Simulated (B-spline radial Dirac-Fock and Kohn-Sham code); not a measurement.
**X-ray scattering factor of Fm⁴⁵⁺**

System: fermium as Fm⁴⁵⁺ in the configuration [Kr] 4d10 4f9.

The run's input, task.json:

```json
{"items": [{
  "Z": 100,
  "q": 45,
  "cfg": [[1, 0, 2], [2, 0, 2], [2, 1, 6], [3, 0, 2], [3, 1, 6], [3, 2, 10], [4, 0, 2], [4, 1, 6], [4, 2, 10], [4, 3, 9]],
  "A": 257,
  "rrms": 5.8852,
  "do": ["scatter"],
  "s": [0.0, 0.05, 0.1, 0.15, 0.2, 0.25, 0.3, 0.35, 0.4, 0.45, 0.5, 0.6, 0.7, 0.8, 0.9, 1.0, 1.1, 1.2, 1.4, 1.6, 1.8, 2.0, 2.5, 3.0, 3.5, 4.0, 5.0, 6.0],
  "pz": [0, 0.1, 0.2, 0.3, 0.4, 0.5, 0.6, 0.8, 1.0, 1.2, 1.4, 1.6, 1.8, 2.0, 2.5, 3.0, 4.0, 5.0, 7.0, 10.0, 15.0, 20.0, 30.0, 40.0, 60.0, 100.0],
  "hv_scatter": [1000, 2000, 5000, 50000, 100000, 200000, 500000, 1000000]
}]}
```

Command: `python xray_run.py task.json out`

Level of theory: Dirac-Fock densities; a radial finite-basis atomic code. f₀ is the Fourier transform of the spherical electron density, S the Waller-Hartree incoherent function, and s = sin θ/λ.

```
s (Å⁻¹)      f₀       S
      0  55.000   0.000
   0.05  54.946   0.039
    0.1  54.786   0.154
   0.15  54.520   0.346
    0.2  54.150   0.610
   0.25  53.680   0.945
    0.3  53.114   1.347
   0.35  52.457   1.810
    0.4  51.713   2.331
   0.45  50.888   2.903
    0.5  49.990   3.522
    0.6  48.000   4.874
    0.7  45.801   6.340
    0.8  43.453   7.875
    0.9  41.019   9.441
      1  38.554  11.005
    1.1  36.112  12.542
    1.2  33.737  14.036
    1.4  29.332  16.855
    1.6  25.534  19.439
    1.8  22.415  21.813
      2  19.948  24.010
    2.5  15.961  28.886
      3  13.666  32.939
    3.5  11.884  36.182
      4  10.236  38.737
      5   7.507  42.467
      6   5.859  45.120
```

f₀ starts at the number of electrons, 55, and has fallen to half at s ≈ 1.50 Å⁻¹. The sum of ⟨r²⟩ over the electrons is 2.916 bohr².

Values without a named source are computed, but for edge energies of neutral atoms, which are taken from tables.
